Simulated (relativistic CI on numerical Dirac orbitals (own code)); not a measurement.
**Calculated levels, Hs30+**

Method of calculation: Dirac-Coulomb-Breit CI, separate exchange-only KLI orbitals for each configuration, QED by a radiative potential, unscaled Slater integrals (own radial code, finite nucleus).

Configuration list (outside the closed core [Kr] 4d10 4f14): 5s²5p⁶5d¹⁰, 5s²5p⁶5d⁹5f, 5s²5p⁶5d⁹6s, 5s²5p⁶5d⁹5g, 5s²5p⁵5d¹⁰5f, 5s²5p⁶5d⁹6p, 5s²5p⁵5d¹⁰5g, 5s5p⁶5d¹⁰5f, 5s²5p⁶5d⁹6d, 5s²5p⁵5d¹⁰6s, 5s²5p⁶5d⁹7s, 5s²5p⁶5d⁹6f, 5s5p⁶5d¹⁰5g, 5s²5p⁵5d¹⁰6p, 5s²5p⁶5d⁹7p, 5s²5p⁶5d⁹6g, 5s²5p⁶5d⁹7d, 5p⁶5d¹⁰5f², 5p⁶5d⁹5f³, 5p⁶5d⁹5f²6s, 5p⁶5d⁹5f²5g, 5p⁵5d¹⁰5f³, 5p⁶5d⁹5f²6p, 5p⁵5d¹⁰5f²5g. Double excitations out of closed p, d and f shells are left out; levels of such configurations are missing from the list, as are those of other unlisted configurations, and high levels can miss mixing partners. These lack a partner that the ground configuration has and come out too high: 5s²5p⁶5d⁹6d, 5s²5p⁵5d¹⁰6s, 5s²5p⁶5d⁹7s, 5s²5p⁶5d⁹6f, 5s²5p⁵5d¹⁰6p.

| No. | Configuration | Term | J | E (10³ cm⁻¹) | % | Next component (%) | Landé g | jj configuration (%) |
| --- | --- | --- | --- | --- | --- | --- | --- | --- |
| 1 | 5s²5p⁶5d¹⁰ | ¹S | 0 | 0.0 | 100 |  |  | closed (100) |
| 2 | 5s²5p⁶5d⁹5f | ³P° | 0 | 1438.6 | 100 |  |  | 5d5/2^5 5f5/2 (100) |
| 3 | 5s²5p⁶5d⁹5f | ³P° | 1 | 1457.9 | 76 | 24 ³D° | 1.260 | 5d5/2^5 5f5/2 (91) |
| 4 | 5s²5p⁶5d⁹5f | ³H° | 5 | 1482.8 | 56 | 40 ¹H° | 1.024 | 5d5/2^5 5f5/2 (100) |
| 5 | 5s²5p⁶5d⁹5f | ³D° | 2 | 1486.2 | 53 | 23 ³P° | 1.126 | 5d5/2^5 5f5/2 (94) |
| 6 | 5s²5p⁶5d⁹5f | ³F° | 3 | 1503.4 | 57 | 21 ³D° | 1.078 | 5d5/2^5 5f5/2 (95) |
| 7 | 5s²5p⁶5d⁹5f | ³G° | 4 | 1507.4 | 49 | 23 ¹G° | 1.027 | 5d5/2^5 5f5/2 (99) |
| 8 | 5s²5p⁶5d⁹5f | ³H° | 6 | 1525.2 | 100 |  | 1.164 | 5d5/2^5 5f7/2 (100) |
| 9 | 5s²5p⁶5d⁹5f | ¹D° | 2 | 1533.4 | 52 | 29 ³P° | 1.083 | 5d5/2^5 5f7/2 (94) |
| 10 | 5s²5p⁶5d⁹5f | ³F° | 4 | 1556.4 | 65 | 31 ¹G° | 1.153 | 5d5/2^5 5f7/2 (99) |
| 11 | 5s²5p⁶5d⁹5f | ³G° | 5 | 1568.0 | 81 | 18 ¹H° | 1.159 | 5d5/2^5 5f7/2 (100) |
| 12 | 5s²5p⁶5d⁹5f | ³D° | 3 | 1575.5 | 44 | 44 ¹F° | 1.114 | 5d5/2^5 5f7/2 (94) |
| 13 | 5s²5p⁶5d⁹5f | ³D° | 1 | 1616.7 | 72 | 22 ³P° | 0.751 | 5d5/2^5 5f7/2 (57) |
| 14 | 5s²5p⁶5d⁹6s | ³D | 3 | 1641.9 | 100 |  | 1.331 | 5d5/2^5 6s (100) |
| 15 | 5s²5p⁶5d⁹6s | ¹D | 2 | 1652.8 | 56 | 44 ³D | 1.070 | 5d5/2^5 6s (100) |
| 16 | 5s²5p⁶5d⁹5f | ³H° | 4 | 1709.6 | 81 | 15 ¹G° | 0.837 | 5d3/2^3 5d5/2^6 5f5/2 (99) |
| 17 | 5s²5p⁶5d⁹5f | ¹D° | 2 | 1721.8 | 44 | 43 ³F° | 0.915 | 5d3/2^3 5d5/2^6 5f5/2 (94) |
| 18 | 5s²5p⁶5d⁹5f | ³G° | 3 | 1754.8 | 71 | 23 ¹F° | 0.825 | 5d3/2^3 5d5/2^6 5f5/2 (97) |
| 19 | 5s²5p⁶5d⁹5f | ³D° | 2 | 1757.6 | 46 | 36 ³P° | 1.199 | 5d3/2^3 5d5/2^6 5f7/2 (93) |
| 20 | 5s²5p⁶5d⁹5f | ¹H° | 5 | 1776.0 | 42 | 42 ³H° | 1.041 | 5d3/2^3 5d5/2^6 5f7/2 (100) |
| 21 | 5s²5p⁶5d⁹5f | ³F° | 3 | 1794.2 | 36 | 35 ³D° | 1.138 | 5d3/2^3 5d5/2^6 5f7/2 (96) |
| 22 | 5s²5p⁶5d⁹5f | ³G° | 4 | 1798.3 | 47 | 30 ¹G° | 1.071 | 5d3/2^3 5d5/2^6 5f7/2 (99) |
| 23 | 5s²5p⁶5d⁹6s | ³D | 1 | 1876.3 | 100 |  | 0.495 | 5d3/2^3 5d5/2^6 6s (100) |
| 24 | 5s²5p⁶5d⁹6s | ³D | 2 | 1884.0 | 56 | 44 ¹D | 1.090 | 5d3/2^3 5d5/2^6 6s (100) |
| 25 | 5s²5p⁶5d⁹5f | ¹P° | 1 | 1995.5 | 92 | 5 ³D° | 0.979 | 5d3/2^3 5d5/2^6 5f5/2 (63) |
| 26 | 5s²5p⁶5d⁹6p | ³P° | 2 | 2019.2 | 51 | 33 ³D° | 1.299 | 5d5/2^5 6p1/2 (100) |
| 27 | 5s²5p⁶5d⁹6p | ³F° | 3 | 2026.9 | 45 | 33 ¹F° | 1.105 | 5d5/2^5 6p1/2 (100) |
| 28 | 5s²5p⁶5d⁹6p | ³F° | 2 | 2256.1 | 76 | 18 ¹D° | 0.758 | 5d3/2^3 5d5/2^6 6p1/2 (100) |
| 29 | 5s²5p⁶5d⁹6p | ³D° | 1 | 2277.7 | 48 | 31 ¹P° | 0.850 | 5d3/2^3 5d5/2^6 6p1/2 (98) |
| 30 | 5s²5p⁶5d⁹6p | ³F° | 4 | 2583.3 | 100 |  | 1.248 | 5d5/2^5 6p3/2 (100) |
| 31 | 5s²5p⁶5d⁹6p | ¹D° | 2 | 2589.3 | 48 | 39 ³P° | 1.203 | 5d5/2^5 6p3/2 (99) |
| 32 | 5s²5p⁶5d⁹6p | ¹P° | 1 | 2589.8 | 59 | 34 ³P° | 1.134 | 5d5/2^5 6p3/2 (99) |
| 33 | 5s²5p⁶5d⁹6p | ³D° | 3 | 2603.9 | 72 | 27 ¹F° | 1.237 | 5d5/2^5 6p3/2 (100) |
| 34 | 5s²5p⁶5d⁹6p | ³P° | 0 | 2802.9 | 100 |  |  | 5d3/2^3 5d5/2^6 6p3/2 (100) |
| 35 | 5s²5p⁶5d⁹6p | ³P° | 1 | 2821.9 | 46 | 45 ³D° | 1.007 | 5d3/2^3 5d5/2^6 6p3/2 (99) |
| 36 | 5s²5p⁶5d⁹6p | ³F° | 3 | 2823.8 | 53 | 40 ¹F° | 1.066 | 5d3/2^3 5d5/2^6 6p3/2 (100) |
| 37 | 5s²5p⁶5d⁹6p | ³D° | 2 | 2834.8 | 54 | 22 ¹D° | 1.061 | 5d3/2^3 5d5/2^6 6p3/2 (100) |
| 38 | 5s²5p⁵5d¹⁰5f | ³D | 1 | 2927.3 | 59 | 41 5s²5p⁶5d⁹5g ³D | 0.498 | 5p3/2^3 5f5/2 (59) |
| 39 | 5s²5p⁵5d¹⁰5f | ³D | 2 | 2964.7 | 41 | 36 5s²5p⁶5d⁹5g ³D | 1.053 | 5p3/2^3 5f5/2 (45) |
| 40 | 5s²5p⁵5d¹⁰5f | ³F | 3 | 3012.4 | 31 | 22 5s²5p⁶5d⁹5g ³D | 1.158 | 5p3/2^3 5f5/2 (30) |
| 41 | 5s²5p⁵5d¹⁰5f | ³G | 4 | 3022.8 | 45 | 23 ¹G | 1.057 | 5p3/2^3 5f5/2 (74) |
| 42 | 5s²5p⁵5d¹⁰5f | ¹F | 3 | 3035.4 | 34 | 23 5s²5p⁶5d⁹5g ¹F | 0.975 | 5p3/2^3 5f5/2 (35) |
| 43 | 5s²5p⁵5d¹⁰5f | ³G | 5 | 3046.3 | 62 | 32 5s²5p⁶5d⁹5g ³G | 1.187 | 5p3/2^3 5f7/2 (62) |
| 44 | 5s²5p⁶5d⁹5g | ³I | 7 | 3080.5 | 100 |  | 1.141 | 5d5/2^5 5g9/2 (100) |
| 45 | 5s²5p⁶5d⁹5g | ³F | 4 | 3081.7 | 31 | 26 5s²5p⁵5d¹⁰5f ¹G | 1.135 | 5d5/2^5 5g9/2 (48) |
| 46 | 5s²5p⁶5d⁹5g | ³I | 6 | 3084.2 | 55 | 44 ¹I | 1.013 | 5d5/2^5 5g7/2 (99) |
| 47 | 5s²5p⁶5d⁹5g | ¹H | 5 | 3111.8 | 43 | 38 ³H | 0.979 | 5d5/2^5 5g7/2 (92) |
| 48 | 5s²5p⁶5d⁹5g | ³H | 6 | 3119.0 | 81 | 15 ¹I | 1.134 | 5d5/2^5 5g9/2 (99) |
| 49 | 5s²5p⁵5d¹⁰5f | ¹D | 2 | 3124.5 | 28 | 23 ³F | 0.875 | 5d5/2^5 5g9/2 (38) |
| 50 | 5s²5p⁶5d⁹6d | ³P | 1 | 3131.3 | 44 | 43 ³S | 1.612 | 5d5/2^5 6d3/2 (96) |
| 51 | 5s²5p⁶5d⁹5g | ³G | 4 | 3132.2 | 30 | 27 ¹G | 0.968 | 5d5/2^5 5g7/2 (78) |
| 52 | 5s²5p⁶5d⁹5g | ³G | 3 | 3140.9 | 30 | 25 ³F | 0.946 | 5d5/2^5 5g7/2 (64) |
| 53 | 5s²5p⁶5d⁹5g | ³D | 1 | 3142.0 | 58 | 41 5s²5p⁵5d¹⁰5f ³D | 0.502 | 5d5/2^5 5g7/2 (58) |
| 54 | 5s²5p⁶5d⁹5g | ³F | 2 | 3143.8 | 45 | 18 5s²5p⁵5d¹⁰5f ³D | 0.857 | 5d5/2^5 5g7/2 (65) |
| 55 | 5s²5p⁶5d⁹5g | ³G | 5 | 3148.8 | 41 | 36 5s²5p⁵5d¹⁰5f ³G | 1.156 | 5d5/2^5 5g9/2 (60) |
| 56 | 5s²5p⁶5d⁹6d | ³G | 4 | 3152.8 | 51 | 40 ¹G | 1.041 | 5d5/2^5 6d3/2 (99) |
| 57 | 5s²5p⁶5d⁹6d | ³D | 2 | 3155.5 | 49 | 29 ³P | 1.188 | 5d5/2^5 6d3/2 (97) |
| 58 | 5s²5p⁶5d⁹6d | ³F | 3 | 3165.7 | 48 | 22 ³D | 1.088 | 5d5/2^5 6d3/2 (98) |
| 59 | 5s²5p⁵5d¹⁰5f | ³F | 4 | 3168.3 | 41 | 21 5s²5p⁶5d⁹5g ³F | 1.158 | 5p3/2^3 5f7/2 (55) |
| 60 | 5s²5p⁵5d¹⁰5f | ³D | 3 | 3171.2 | 22 | 22 5s²5p⁶5d⁹5g ¹F | 1.119 | 5p3/2^3 5f7/2 (52) |
| 61 | 5s²5p⁵5d¹⁰5f | ¹D | 2 | 3173.4 | 33 | 23 5s²5p⁶5d⁹5g ¹D | 1.039 | 5p3/2^3 5f7/2 (55) |
| 62 | 5s²5p⁵5d¹⁰6s | ³P° | 2 | 3209.6 | 99 | 1 5s²5p⁶5d⁹6p ³P° | 1.497 | 5p3/2^3 6s (99) |
| 63 | 5s²5p⁵5d¹⁰6s | ¹P° | 1 | 3224.8 | 66 | 33 ³P° | 1.166 | 5p3/2^3 6s (99) |
| 64 | 5s²5p⁶5d⁹6d | ¹P | 1 | 3237.1 | 55 | 23 ³S | 1.136 | 5d5/2^5 6d5/2 (97) |
| 65 | 5s²5p⁶5d⁹6d | ³G | 5 | 3245.0 | 100 |  | 1.198 | 5d5/2^5 6d5/2 (100) |
| 66 | 5s²5p⁶5d⁹6d | ³D | 3 | 3257.0 | 60 | 36 ¹F | 1.190 | 5d5/2^5 6d5/2 (99) |
| 67 | 5s²5p⁶5d⁹6d | ¹D | 2 | 3257.5 | 48 | 42 ³P | 1.182 | 5d5/2^5 6d5/2 (99) |
| 68 | 5s²5p⁶5d⁹6d | ³F | 4 | 3264.0 | 81 | 19 ¹G | 1.200 | 5d5/2^5 6d5/2 (100) |
| 69 | 5s²5p⁶5d⁹6d | ³P | 0 | 3297.7 | 81 | 19 ¹S |  | 5d5/2^5 6d5/2 (82) |
| 70 | 5s²5p⁶5d⁹5g | ³D | 3 | 3309.6 | 59 | 20 ³F | 1.214 | 5d3/2^3 5d5/2^6 5g9/2 (90) |

Energies count from the lowest computed level; ° marks odd parity. Filled j subshells are mostly left out of the jj labels.

The mean weight of the leading LS term, summed over parents, in these 70 levels is 60 %, and that of the leading jj configuration (from the same eigenvectors) 87 %, so jj coupling describes them better and the LS labels are nominal.

At this charge energies of transitions that change n are usually good to better than 1 %, and those within a shell (Δn = 0) to a few per cent.

LS names give the leading component of a level, which can be under half, so a name can repeat, a term be missing and a line seem to break the LS rules.

The calculation behind this took 3.2 s (wall time) on one thread of AMD EPYC 9R45 (Zen 5). The host was shared with other jobs.
